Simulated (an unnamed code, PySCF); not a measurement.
B(H)(Me)(vinyl) (C₃H₇B), SMILES C=CBC. Atoms are numbered in the order given.

```xyz
11

B     -0.7478     0.6285     0.0000
H     -1.8725     1.0842     0.0000
C      0.4419     1.6492     0.0000
H      1.4571     1.2246     0.0000
H      0.3441     2.3191     0.8748
H      0.3441     2.3191    -0.8748
C     -0.5902    -0.9195     0.0000
C      0.6010    -1.5477     0.0000
H     -1.4870    -1.5530     0.0000
H      0.6944    -2.6400     0.0000
H      1.5429    -0.9883     0.0000
```

Geometry: B3LYP-D3(BJ)/def2-SVP. This is a generated structure with no PubChem entry under its InChIKey; it may be hypothetical. The values are those of a single conformer.

Vertical ionisation energy (IE) and electron affinity (EA) in eV. Rows of orbital energies are one-electron estimates. Where ΔSCF, EOM or ADC give a negative EA the extra electron is unbound and the value depends on the basis.

| level | IE | EA |
|---|---|---|
| −ε(HOMO), −ε(LUMO), HF/def2-TZVP (PySCF) | 10.41 | -1.89 |
| −ε(HOMO), −ε(LUMO), PBE/def2-TZVP (PySCF) | 7.16 | 2.75 |
| ΔSCF, CAM-B3LYP/def2-SVPD (unnamed code), final states of multiplicity 2 and 2 | 10.54 | -0.10 |
| ΔSCF, PBE/def2-SVPD (unnamed code), final states of multiplicity 2 and 2 | … | … |

Problem. Fill in the missing entries. (Estimate from the structure and the level; the computed values follow.)

Solution. 
- ΔSCF, PBE/def2-SVPD (unnamed code), final states of multiplicity 2 and 2, IE: 10.35
- ΔSCF, PBE/def2-SVPD (unnamed code), final states of multiplicity 2 and 2, EA: 0.01

Problem. What vertical singlet–triplet gap does ΔSCF give with CAM-B3LYP/def2-SVPD (unnamed code) and with PBE/def2-SVPD (unnamed code)? (The exact figures need the calculation; the answer reports its results.)

Solution. 3.64 and 3.67 eV (triplet above singlet where positive).
